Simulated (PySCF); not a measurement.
Gas-phase reaction: 4 C₂F₆ + C₄H₈ (1-butene) = 4 C₂F₅ + 2 CH₃CHF₂

Computed with PySCF and rigid-rotor harmonic-oscillator thermochemistry at 1 bar. † marks an energy on the PBE0/def2-TZVP geometry and frequencies; other levels use their own. MP2 freezes the core. 6-31G* has spherical d functions here. Open shells (unrestricted): C₂F₅ (multiplicity 2); the rest are closed-shell singlets. B3LYP is the form with VWN-RPA correlation. C₂F₅: computed as isolated molecules; such fragments, hydroxides, amides, oligomers or adducts are transient or little studied in the gas. MP2 isn't extrapolated to the basis-set limit.

```csv
level,"ΔH°(298 K), kJ"
B3LYP/6-31G*,739
B3LYP/def2-TZVP†,…
MP2/def2-SVP†,831
MP2/def2-TZVPP†,806
PBE/def2-SVP,…
PBE/def2-TZVP†,685
PBE0/def2-QZVP†,…
PBE0/def2-SVP†,752
PBE0/def2-TZVP,703
ωB97M-V/def2-TZVP†,…
```

Complete the blanks.


- B3LYP/def2-TZVP†, ΔH°(298 K), kJ: 676
- PBE/def2-SVP, ΔH°(298 K), kJ: 743
- PBE0/def2-QZVP†, ΔH°(298 K), kJ: 697
- ωB97M-V/def2-TZVP†, ΔH°(298 K), kJ: 773
